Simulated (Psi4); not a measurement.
Input for Psi4:
```
memory 2 GB

molecule mol {
-1 1
  C    -0.524401    0.298022    0.000000
  C     0.981426    0.138218    0.000000
  Cl   -1.347954   -1.289584    0.000000
  H    -0.869380    0.832035    0.885248
  H    -0.869380    0.832035   -0.885248
  H     1.314845   -0.405364    0.885398
  H     1.314845   -0.405364   -0.885398
}

set basis def2-svp
set reference rhf
set freeze_core true

energy('ccsd')
print_variables()
```

What does this run give for the total energy, number of basis functions, MP2 correlation energy, coupled-cluster correlation energy (without the perturbative part), nuclear repulsion energy?


```json
{
  "total_energy": "-537.7269 Eh",
  "number_of_basis_functions": "66",
  "MP2 correlation energy": "-0.4286 Eh",
  "coupled-cluster correlation energy (without the perturbative part)": "-0.4662 Eh",
  "nuclear_repulsion_energy": "95.1765 Eh"
}
```

A gas-phase anion may not be bound at this level; its values then depend on the basis.
